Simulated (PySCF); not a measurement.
This PySCF input asks for the NMR shieldings of `InChI=1S/C4H13OPSi/c1-5-3-6(2)4-7/h3-4H2,1-2,7H3`; the geometry comes from GFN2-xTB.

```python
import basis_set_exchange as bse
import numpy as np
from pyscf import gto, dft
from pyscf.prop import nmr

atoms = """
C     1.609824    1.995319    0.009204
O     0.914926    1.135977    0.875931
C     1.086646   -0.221172    0.562600
P     0.141071   -0.689298   -0.987477
C     0.380065   -2.521389   -0.829878
C    -1.545251   -0.522223   -0.259173
Si   -1.910477    1.206957    0.475440
H     1.303890    1.838041   -1.031938
H     1.367269    3.011381    0.313795
H     2.692044    1.834267    0.086837
H     2.152890   -0.463128    0.431761
H     0.696804   -0.784566    1.417150
H     0.157942   -2.869120    0.179087
H    -0.280085   -3.018622   -1.538317
H     1.408781   -2.772585   -1.084515
H    -1.683715   -1.294145    0.501489
H    -2.253947   -0.726236   -1.064840
H    -1.511037    1.287147    1.876319
H    -3.378099    1.322231    0.430522
H    -1.354688    2.261842   -0.367032
"""
names = dict.fromkeys(["C", "O", "P", "Si", "H"], "pcSseg-1")
basis = {el: gto.basis.parse(bse.get_basis(n, elements=[el], fmt="nwchem")) for el, n in names.items()}
mol = gto.M(atom=atoms, basis=basis, charge=0, verbose=0)
mf = dft.RKS(mol, xc="PBE0")
mf.grids.level = 2
mf.grids.alignment = dft.numint.BLKSIZE   # the property module wants whole blocks of grid points
mf.conv_tol = 1e-9
mf.kernel()

calc = nmr.RKS(mf)   # GIAO
C = mf.mo_coeff
Co = C[:, mf.mo_occ > 0]
resp = mf.gen_response(singlet=True, hermi=2)
def vind(x):   # induced exchange potential for any number of trial vectors
    d = np.einsum("pi,xij,qj->xpq", C, 2 * x.reshape(-1, C.shape[1], Co.shape[1]), Co, optimize=True)
    return np.einsum("xpq,pi,qj->xij", resp(d - d.transpose(0, 2, 1)), C, Co, optimize=True).ravel()
mo1, _ = nmr.rhf.solve_mo1(calc, with_cphf=vind)
sigma = calc.kernel(mo1)
for i, s in enumerate(sigma):   # ppm
    print("%2d %-2s %9.2f" % (i, mol.atom_pure_symbol(i), np.trace(s) / 3))
```

Question: What are the results?

Answer: 
```
 0 C     126.71
 1 O     313.40
 2 C     104.01
 3 P     401.99
 4 C     170.66
 5 C     176.13
 6 Si    426.14
 7 H      27.82
 8 H      28.18
 9 H      28.67
10 H      27.99
11 H      27.86
12 H      31.17
13 H      30.39
14 H      30.86
15 H      31.47
16 H      30.78
17 H      27.66
18 H      27.74
19 H      28.08
```

These numbers come from an equivalent density-fitted implementation of the same equations, which agrees with the script to about 0.01 ppm for H and up to a few tenths of a ppm for heavy atoms, so last digits may differ.

Size and cost of the density-fitted run: 198 basis functions, 61 s wall time on 1 thread of an Arm Neoverse N1, shared host; peak memory 1 GiB.
